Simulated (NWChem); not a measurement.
System: AlH$_{4}$SO$_{2}$Cl; SMILES of its parts S.[OH][Al]([OH])[Cl]

NWChem input:

```
start job
memory heap 200 mb stack 900 mb global 1100 mb
geometry units angstroms noautosym nocenter noautoz
  Al     0.596096    -0.144902     0.044318
  Cl    -0.831872    -1.725311    -0.216850
  O      1.062191     0.299127     1.643906
  H      1.825888    -0.139198     2.040570
  O      1.719641     0.099179    -1.236137
  H      1.647601    -0.453470    -2.024738
  S     -0.954176     1.830133    -0.152589
  H     -1.541448     1.654080     1.049823
  H     -0.063597     2.726425     0.323189
end
basis spherical
  * library def2-svp
end
dft
  xc b3lyp
  iterations 150
  mulliken
end
task dft energy
esp
  recalculate
  probe 0.07
  range 0.3
  factor 1.0
  spacing 0.02
end
task esp
```

Coordinates come from a B3LYP/6-31G* (spherical d) optimisation.

Atomic charges in e: unrestrained fits to the electrostatic potential beside Mulliken populations; buried atoms are poorly determined by the fit.

Atoms are numbered as in the input.

**Question.** Predict the main results of this run. (B3LYP/def2-SVP.) Quantities: ESP Al1; Mulliken Al1; ESP Cl2; Mulliken Cl2; ESP O3; Mulliken O3; ESP O5; Mulliken O5; ESP S7; Mulliken S7; relative RMS misfit of the potential (%).

**Answer.** 
```json
{
 "ESP Al1": "0.95",
 "Mulliken Al1": "0.71",
 "ESP Cl2": "-0.39",
 "Mulliken Cl2": "-0.36",
 "ESP O3": "-0.83",
 "Mulliken O3": "-0.48",
 "ESP O5": "-0.74",
 "Mulliken O5": "-0.47",
 "ESP S7": "-0.16",
 "Mulliken S7": "-0.02",
 "relative RMS misfit of the potential (%)": "21"
}
```
